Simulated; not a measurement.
Q: These are the eigenvalues of the occupied orbitals of an atom or ion with whole-number occupations (hartree). All-electron calculation, Dirac Kohn-Sham, PBE, spin-unpolarised, spherical densities, point nucleus. Program: a radial shooting solver on a logarithmic mesh with Libxc functionals.

orbital  eigenvalue
1s1/2     -5376.102
2s1/2     -1042.911
2p1/2     -1007.859
2p3/2     -781.1148
3s1/2     -272.0634
3p1/2     -256.2823
3p3/2     -202.7578
3d3/2     -179.0286
3d5/2     -168.8519
4s1/2     -74.18753
4p1/2     -66.91674
4p3/2     -52.31951
4d3/2     -41.16318
4d5/2     -38.59345
4f5/2     -23.89381
4f7/2     -23.17561
5s1/2     -18.46973
5p1/2     -15.46450
5p3/2     -11.64444
5d3/2      -7.32066
5d5/2      -6.75586
6s1/2      -3.95033
6p1/2      -3.02119
6p3/2      -2.36589
5f5/2      -1.97203
5f7/2      -1.88414

Which element is it, and in what charge state? The configuration may be excited. Open shells, if any, are shared by 2j + 1.

A: Z = 101, mendelevium, charge +4: Md4+ in [Rn] 5f11. The list shows which subshells hold electrons but not how many an open one holds; the 1s level, -5376.1 hartree, gives Z - s = 103.7 by -(Z - s)^2/2, which with screening and relativity narrows Z to a few neighbours, and the depths of the outer levels then fix element, charge and occupations together.

Run time: the run behind this took 0.22 s on one thread (processor not recorded).
